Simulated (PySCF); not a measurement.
# Calculated properties of `CC#CC1C[CH2][GeH2][CH2]C1`

Compound: C8H14Ge.
Atom-mapped SMILES: `[CH3:1][C:2]#[C:3][CH:4]1[CH2:5][CH2:6][GeH2:7][CH2:8][CH2:9]1` (hydrogens: H10, H11, H12 on C1; H13 on C4; H14, H15 on C5; H16, H17 on C6; H18, H19 on Ge7; H20, H21 on C8; H22, H23 on C9)

Structural features include: alkyne.

From PBE0-D3(BJ)/def2-SVP geometry optimisation, gas phase (PySCF):

```yaml
Rotational_constants_A_B_C: 3.329, 0.469, 0.428 GHz
```

**CAM-B3LYP/def2-SVPD ground state, ΔSCF and vertical TDDFT (core frozen in the response) (PySCF)**

```yaml
Dipole_moment: 0.69 D
HOMO_energy: -8.49 eV
LUMO_energy: 1.17 eV
HOMO–LUMO_gap: 9.66 eV
Lowest_singlet_excitation: 6.53 eV (190 nm, f = 0.000)
Lowest_triplet_excitation_Tamm–Dancoff: 5.41 eV
Static_isotropic_polarisability: 123.8 au
Vertical_ionisation_energy: 9.25 eV
Electronic_spatial_extent_⟨r²⟩_about_the_centre_of_nuclear_charge: 2515 bohr²
```

From KT3/pcSseg-1 ground state and GIAO shieldings, non-relativistic (PySCF):

```yaml
13C_chemical_shifts_computed_TMS_as_zero_by_class: 80.2 (C3), 71.8 (C2), 37.2 (C5/C9), 35.8 (C4), 13.4 (C6/C8), 6.5 (C1) ppm
1H_chemical_shifts_computed_TMS_as_zero_by_class: 3.74 (H19), 3.71 (H18), 2.22 (H14/H23), 2.08 (H13), 1.90 (H10/H11/H12), 1.42 (H15/H22), 1.11 (H16/H21), 0.87 (H17/H20) ppm
Isotropic_shieldings_of_nuclei_other_than_C_and_H_by_class: 1479 (Ge7) ppm
```

Monoisotopic mass from the formula: 184.0307 u.

The rotational constants make it an asymmetric top with κ = (2B − A − C)/(A − C) = -0.97, nearer the prolate limit (−1). The principal polarisabilities are 98.2, 108.9 and 164.3 au; their mean is the isotropic value. The dipole matches unit charges of opposite sign 0.14 Å apart (1 e·Å = 4.8032 D). The polarisability is 18.34 Å³ as a volume (1 au = 0.148185 Å³), or 1.32 au for each of the 94 electrons.

 Relativistic effects, spin–orbit coupling among them, are left out although an element past zinc is present. Atoms bound to Ge lack the heavy atom's spin–orbit term in their shielding, so their NMR values are less reliable.

One conformer stands for the species.

Wall time of the runs with 23 atoms in the input: KT3/pcSseg-1 NMR shielding, 73 s; PBE0-D3(BJ)/def2-SVP geometry optimisation, 4.2 min; TDDFT CAM-B3LYP/def2-SVPD, 13 min. They ran on one thread of Arm Neoverse V2. Each time covers all that its run computed. The hosts were shared with other jobs.
